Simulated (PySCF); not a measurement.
An unknown shows these calculated signals:

$^{1}$H NMR (500 MHz, computed): δ 7.81 (m, 1H), 5.09 (m, 1H), 5.03 (m, 1H), 4.01 (s, 1H), 2.29 (s, 1H).

$^{13}$C{$^{1}$H} NMR (computed): δ 183.8 (CH), 162.5 (C), 106.0 (CH), 105.8 (CH), 87.2 (C), 85.9 (C).

- geometry from GFN2-xTB
- shieldings: GIAO PBE0/pcSseg-1
- code: PySCF 2.14.0 with density-fitted response routines
- single conformer, non-relativistic, isolated molecule

Chemical shifts δ = σref − σ; TMS for $^{1}$H (31.72 ppm), $^{13}$C (186.93 ppm), all at this level.

Which of these does the molecule contain: an amide, a non-aromatic C=C double bond, a Si–CH3 group, a Si–H bond, a carboxylic acid, a C≡C triple bond?

Results:


- An amide: no.
- A non-aromatic C=C double bond: yes.
- A Si–CH3 group: no.
- A Si–H bond: yes (δH 5.03 (m), 5.09 (m)).
- A carboxylic acid: no.
- A C≡C triple bond: yes (δC 105.8, 85.9; δH 4.01 (s)).

The data belong to SMILES [Si@]1(F)(C#C)C=C(C#C)[SiH2]1, C$_{6}$H$_{5}$FSi$_{2}$; they needn't prove each group on their own.

Carbon signals by region: 2 in the far downfield region (above 160 ppm), 2 in the sp2 and nitrile region (100–160 ppm), 2 at 50–100 ppm. Above 160 ppm: 183.8, alkene CH, 162.5, fully substituted alkene carbon.

Splittings by $^{19}$F in the carbon and heteronuclear signals aren't shown, as no couplings were computed. Shifts are as computed. Against solution values, carbons near 30 ppm lie about +3 ppm off and those near 130 ppm about +5 ppm. Of 1309 compounds with measured shifts, 239 miss one by over three times the rms of a fit or turn the order of signals round; such compounds aren't used in these exercises. No couplings were computed; multiplicities are counted from neighbouring protons, with m where these are inequivalent, close in shift, in a saturated or five-membered ring or joined by F or P, and br s for small geminal =CH2 splittings.

Cost: the PBE0/pcSseg-1 NMR shielding run behind this (14 atoms in its input) took 56 s of wall time on one thread of Arm Neoverse N1, with a peak memory of 0.84 GiB. The host was shared with other jobs.
